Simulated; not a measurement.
## Relative stability

The two ends of one reaction step of C3H8BF, closed shell (PBE0-D4/def2-TZVP).

A:

B1  (-1.773, 0.999, 0.491)
C2  (1.045, -0.356, -0.331)
C3  (0.990, -1.837, -0.001)
C4  (-1.511, 2.295, 0.099)
H5  (0.274, -0.077, -1.056)
F6  (-2.061, -0.191, 0.870)
H7  (2.007, -0.076, -0.769)
H8  (0.913, 0.260, 0.564)
H9  (1.768, -2.113, 0.715)
H10  (1.134, -2.448, -0.895)
H11  (0.028, -2.114, 0.435)
H12  (-0.563, 2.579, -0.339)
H13  (-2.251, 3.078, 0.218)
(Å)

B:

B1  (-0.682, 0.313, -0.136)
C2  (0.744, -0.268, 0.142)
C3  (0.853, -1.777, 0.312)
C4  (-1.006, 1.829, -0.342)
H5  (-1.481, 1.981, -1.317)
F6  (-1.712, -0.538, -0.206)
H7  (1.398, 0.084, -0.669)
H8  (1.136, 0.255, 1.026)
H9  (1.882, -2.091, 0.503)
H10  (0.506, -2.301, -0.581)
H11  (0.239, -2.127, 1.144)
H12  (-0.134, 2.480, -0.277)
H13  (-1.741, 2.159, 0.401)
(Å)

Basis: def2-TZVPP; cores frozen in the correlated methods. B3LYP uses VWN-RPA correlation.

Problem. Which structure is lower at CCSD(T), and by how much? (Judge from chemistry; the value comes from the calculation.)

Solution. Computed: B, by 2.447 eV (electronic energy, against the other). By their contacts, A is a complex of CH₂BF ([CH2][B][F]) + C₂H₆ (CC) and B is C₃H₈BF ([CH3][CH2][B]([CH3])[F]).

All methods give the same order:

```
      method  E(B) − E(A) (eV)
       SPW92            -2.637
      PBE-D4            -2.383
     BLYP-D4            -2.195
   r2SCAN-D4            -2.456
      B97M-V            -2.378
     PBE0-D4            -2.528
    B3LYP-D4            -2.336
  r2SCAN0-D4            -2.553
    BHLYP-D4            -2.484
CAM-B3LYP-D4            -2.448
     wB97X-V            -2.536
     wB97M-V            -2.435
      B2PLYP            -2.377
    PBE-QIDH            -2.607
  RPA on PBE            -2.391
          HF            -2.407
         MP2            -2.491
        CCSD            -2.464
     CCSD(T)            -2.447
```

T1 diagnostic: at most 0.012.

Labels in which every atom is bracketed show which atoms are joined, not bond orders.

For scale, one of the runs: CCSD(T)/def2-TZVPP, 267 basis functions, launched by `dft run in.yaml --threads 8 --pin off --events-out ev --progress --plain --max-ram 19148MiB`. Time: 98 s of wall clock on 8 CPU threads of an Intel Xeon Platinum 8488C; the host was shared. Peak host memory: 7.2 GiB.
